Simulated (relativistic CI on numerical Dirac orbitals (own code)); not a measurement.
Level scheme of Mn VII

These numbers are calculated, not measured: Dirac-Coulomb-Breit CI, orbitals from a KLI potential per configuration, model QED, valence Slater integrals scaled by 0.9, configuration energies shifted to the measured levels that pair with them (semi-empirical) (own radial code, finite nucleus).

CI space (outside the closed core [Ne]): 3s2 3p6 3d, 3s2 3p6 4s, 3s2 3p6 4p, 3s2 3p5 3d2, 3s2 3p6 5s, 3s2 3p6 4f, 3s2 3p5 3d 4s, 3s2 3p6 5f, 3s2 3p6 6s, 3s2 3p4 3d3, 3s 3p6 3d2, 3s2 3p6 4d, 3s2 3p6 5p, 3p6 3d3, 3s2 3p6 5d, 3s2 3p6 5g, 3s2 3p5 3d 4p, 3s 3p5 3d3, 3s2 3p5 3d 4d, 3s2 3p5 3d 4f, 3s2 3p5 3d 5s, 3s2 3p5 3d 5p, 3s 3p6 3d 4s, 3s2 3p5 3d 5d. Levels of other configurations are missing.

| No. | Configuration | Term | J | E (eV) | % | Landé g | Lifetime (s) |
| --- | --- | --- | --- | --- | --- | --- | --- |
| 41 | 3p5 3d2(1G)‡ | 2G° | 9/2 | 53.9181 | 95 | 1.104 | 1.62e-02 |
| 42 | 3p5 3d2(1G)‡ | 2G° | 7/2 | 53.9801 | 98 | 0.891 | 4.19e-09 |
| 43 | 3p5 3d2(1S)‡ | 2P° | 3/2 | 56.6038 | 99 | 1.333 | 2.47e-08 |
| 44 | 3p5 3d2(1S)‡ | 2P° | 1/2 | 57.6350 | 99 | 0.665 | 1.85e-09 |
| 45 | 3p5 3d2(3F)‡ | 2F° | 5/2 | 60.6673 | 95 | 0.856 | 1.18e-11 |
| 46 | 3p5 3d2(3F)‡ | 2F° | 7/2 | 61.2269 | 95 | 1.142 | 1.18e-11 |
| 47 | 3s2 3p6 4d‡ | 2D | 3/2 | 64.9531 | 99 | 0.799 | 1.68e-10 |
| 48 | 3s2 3p6 4d‡ | 2D | 5/2 | 64.9948 | 99 | 1.200 | 1.74e-10 |
| 49 | 3p5 3d2(3P)‡ | 2P° | 1/2 | 67.0644 | 98 | 0.665 | 4.28e-12 |
| 50 | 3p5 3d2(3P)‡ | 2P° | 3/2 | 67.3407 | 98 | 1.334 | 4.25e-12 |
| 51 | 3p5 3d2(3F)‡ | 2D° | 5/2 | 68.1545 | 98 | 1.200 | 3.72e-12 |
| 52 | 3p5 3d2(3F)‡ | 2D° | 3/2 | 68.2299 | 98 | 0.799 | 3.69e-12 |
| 53 | 3s2 3p6 5s | 2S | 1/2 | 76.1189 | 100 | 2.002 | 6.98e-11 |
| 54 | 3s2 3p6 4f | 2F° | 5/2 | 76.3688 | 97 | 0.857 | 8.82e-12 |
| 55 | 3s2 3p6 4f | 2F° | 7/2 | 76.3871 | 96 | 1.143 | 8.71e-12 |
| 56 | 3s2 3p6 5p‡ | 2P° | 1/2 | 79.8660 | 99 | 0.666 | 1.16e-10 |
| 57 | 3s2 3p6 5p‡ | 2P° | 3/2 | 79.9986 | 99 | 1.334 | 1.20e-10 |
| 58 | 3s 3d2(3F)‡ | 4F | 3/2 | 81.5967 | 79 | 0.399 | 1.15e-10 |
| 59 | 3s 3d2(3F)‡ | 4F | 5/2 | 81.6566 | 79 | 1.028 | 1.15e-10 |
| 60 | 3s 3d2(3F)‡ | 4F | 7/2 | 81.7394 | 79 | 1.238 | 1.14e-10 |
| 61 | 3s 3d2(3F)‡ | 4F | 9/2 | 81.8432 | 79 | 1.334 | 1.14e-10 |
| 62 | 3s 3d2(3P)‡ | 4P | 1/2 | 84.1608 | 78 | 2.670 | 1.08e-10 |
| 63 | 3s 3d2(3P)‡ | 4P | 3/2 | 84.2085 | 78 | 1.729 | 1.07e-10 |
| 64 | 3s 3d2(3P)‡ | 4P | 5/2 | 84.2635 | 75 | 1.581 | 1.08e-10 |
| 65 | 3s 3d2(3F)‡ | 2F | 5/2 | 84.6264 | 52 | 0.950 | 3.00e-10 |
| 66 | 3s 3d2(1D)‡ | 2D | 3/2 | 84.7485 | 73 | 0.805 | 1.65e-10 |
| 67 | 3s 3d2(1D)‡ | 2D | 5/2 | 84.8094 | 53 | 1.126 | 1.91e-10 |
| 68 | 3s 3d2(3F)‡ | 2F | 7/2 | 84.8407 | 69 | 1.142 | 4.09e-10 |
| 69 | 3s2 3p5 3d 4s | 4P° | 1/2 | 85.7463 | 99 | 2.649 | 4.01e-09 |
| 70 | 3s2 3p5 3d 4s | 4P° | 3/2 | 85.9877 | 98 | 1.724 | 1.97e-09 |
| 71 | 3s 3d2(1G)‡ | 2G | 7/2 | 85.9990 | 75 | 0.889 | 1.67e-10 |
| 72 | 3s 3d2(1G)‡ | 2G | 9/2 | 86.0170 | 76 | 1.111 | 1.66e-10 |
| 73 | 3s2 3p5 3d 4s | 4P° | 5/2 | 86.4515 | 98 | 1.596 | 4.63e-09 |
| 74 | 3s2 3p6 5d‡ | 2D | 3/2 | 86.5489 | 98 | 0.800 | 3.05e-10 |
| 75 | 3s2 3p6 5d‡ | 2D | 5/2 | 86.5702 | 98 | 1.200 | 3.10e-10 |
| 76 | 3s 3d2(3P)‡ | 2P | 1/2 | 86.8659 | 68 | 0.666 | 4.74e-10 |
| 77 | 3s 3d2(3P)‡ | 2P | 3/2 | 86.9206 | 68 | 1.332 | 4.75e-10 |
| 78 | 3s2 3p5 3d 4s | 2P° | 1/2 | 87.0435 | 98 | 0.676 | 3.90e-11 |
| 79 | 3s2 3p5 3d 4s | 2P° | 3/2 | 87.5680 | 95 | 1.328 | 3.97e-11 |
| 80 | 3s2 3p5 3d 4s | 4F° | 9/2 | 87.6863 | 100 | 1.334 | 2.44e-06 |
| 81 | 3s2 3p5 3d 4s | 4F° | 7/2 | 87.9623 | 95 | 1.236 | 6.15e-10 |
| 82 | 3s2 3p5 3d 4s | 4F° | 5/2 | 88.2561 | 94 | 1.027 | 4.81e-10 |
| 83 | 3p4(3P) 3d3(4F)‡ | 6D | 1/2 | 88.3750 | 99 | 3.327 | 9.91e-09 |
| 84 | 3p4(3P) 3d3(4F)‡ | 6D | 3/2 | 88.4322 | 99 | 1.864 | 1.23e-08 |
| 85 | 3p4(3P) 3d3(4F)‡ | 6D | 5/2 | 88.5223 | 99 | 1.655 | 1.98e-08 |

Energies count from the lowest computed level; ° marks odd parity; lifetimes are radiative, by E1, M1, E2 decay to levels of this space only. Percentages are summed over parent terms; the parents shown are those of the largest component, closed shells are left out there. ‡ marks configurations that were not tied to measured data.

The mean weight of the leading LS term, summed over parents, in these 45 levels is 89 %, and that of the leading jj configuration (from the same eigenvectors) 61 %, so LS coupling describes them better.

Configurations whose levels could be paired with our table of measured levels were shifted onto them, all but the ground configuration, by the median error of their levels; single terms can still be off by 1,000 to 2,000 cm⁻¹ or more, and rates follow the energies as ν³ (E1, M1) or ν⁵ (E2). The others borrow a shift and can be off by several thousand cm⁻¹ or more. 18 of the 25 excited levels that our extract of the measured tables holds in this range could be paired (the sources list more); they are missed by 266 cm⁻¹ on average and 1183 at most, after the shifts were fitted to these levels, and levels without a partner can miss by more.

LS names give the leading component of a level, which can be under half, so a name can repeat, a term be missing and a line seem to break the LS rules.

Timing: the run behind this took 2.1 s on one thread of Arm Neoverse V1. The host was shared with other jobs, which can slow a run.
